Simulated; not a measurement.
Exchange energies: the exact (Fock) value of the Kohn-Sham orbitals and density-functional approximations, in hartree. Species: Cm+ [Rn] 5f7 7s2; Zn [Ar] 3d10 4s2. All-electron calculation, non-relativistic Kohn-Sham, exchange-only B88, spin-polarised, spherical densities, point nucleus. Program: a radial shooting solver on a logarithmic mesh with Libxc functionals. Every spin shell is full or empty, so the densities are truly spherical. Functionals are evaluated on that one density, not self-consistently.

functional       Cm+        Zn
exact       -462.150  -69.3969
LDA          -445.96   -65.507
PBE          -460.62   -69.384
revPBE       -460.96   -69.533
RPBE         -461.09   -69.591
WC           -459.50   -68.936
B86b         -462.09   -69.738
G96          -464.34   -69.872
EV93         -459.59   -69.801
APBE         -463.13   -70.014
revTPSS      -458.04   -69.129
SCAN         -462.18   -69.758
MS2          -459.03   -69.385
Tao-Mo       -458.33   -69.247

Time and hardware: of two timed runs behind this, the shorter took 0.23 s of wall time and the longer 0.44 s, on one thread (processor not recorded).
